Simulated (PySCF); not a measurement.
## Partial charges of In(OCMe2)H3

Species: In(OCMe2)H3, C3H9InO.
Structure used (PBE0-D3(BJ)/def2-SVP), in Å, numbered top down from 1:
```xyz
14
C3H9InO angstrom
In    -0.5278   -1.0843   -2.3821
O     -0.4829   -0.9196   -0.0123
C     -0.0221   -0.0194    0.6741
C     -0.0770   -0.1129    2.1655
C      0.6041    1.1901    0.0521
H      0.9399   -0.0299    2.5815
H     -0.6494    0.7395    2.5661
H     -0.5382   -1.0580    2.4752
H     -0.1211    1.6513   -0.6376
H      1.4523    0.8643   -0.5723
H      0.9458    1.9269    0.7892
H      1.2076   -0.9645   -2.5532
H     -1.4306    0.3931   -2.6187
H     -1.3198   -2.6204   -2.4843
```

Density: PBE0/pcSseg-1 (def2-TZVP on In) (PySCF); schemes: Mulliken and ESP-fitted. One conformer (not necessarily the lowest) at the PBE0-D3(BJ)/def2-SVP geometry, without solvent, vibrations or thermal averaging. Atoms past krypton carry effective core potentials; spin–orbit coupling is left out.

Q: Atoms with like bonding are taken together and averaged. For which atoms does the sign change between the 2 schemes (beyond +0.03 e in one, beyond −0.03 e in another)?

A: For none.

Q: Do the Mulliken and ESP-fitted schemes agree on where the charge is lowest?

A: The schemes don't all agree: Mulliken O2 (-0.439); ESP-fitted C4/C5 (-0.655).

Q: Which atoms carry the highest charge in the Mulliken and ESP-fitted schemes?

A: The schemes don't all agree: Mulliken In1 (+0.329); ESP-fitted C3 (+0.843).

Q: What partial charge does each atom carry?

A: In e; atoms taken as equivalent share a row and are averaged (×n: the atom named and its like, n in all):

| atom | environment | Mulliken | ESP-fitted |
| --- | --- | --- | --- |
| In1 | indium bonded to O and 3 H | +0.329 | +0.624 |
| O2 | oxygen bonded to C and In | -0.439 | -0.488 |
| C3 | carbon bonded to 2 C and O | +0.163 | +0.843 |
| C4/C5 | carbon bonded to C and 3 H | -0.284 | -0.655 |
| H6 (×6) | hydrogen on C4 | +0.162 | +0.185 |
| H12/H13/H14 | hydrogen on In1 | -0.153 | -0.259 |

Mean size of the charges over all atoms: ESP-fitted 0.368 e, Mulliken 0.210 e. Each set sums to the total charge, 0, to within 0.001 e. The Mulliken scheme counts on each atom the diagonal of the density matrix times the overlap matrix over that atom's basis functions.

Some averages cover members that differ in this geometry: C4/C5, Mulliken -0.310 to -0.258; H6 (×6), Mulliken +0.137 to +0.187; C4/C5, ESP-fitted -0.679 to -0.631; H12/H13/H14, ESP-fitted -0.270 to -0.236 e.

Q: Sum the charges by element, for elements with more than one atom.

A: 
```tsv
element	atoms	Mulliken	ESP-fitted
C	3	-0.404	-0.467
H	9	+0.515	+0.332
```

The PBE0/pcSseg-1 In:def2-TZVP NMR shielding run behind this (14 atoms in its input) took 25 s of wall time on one thread of Arm Neoverse V1, with a peak memory of 0.95 GiB. The host was shared with other jobs.
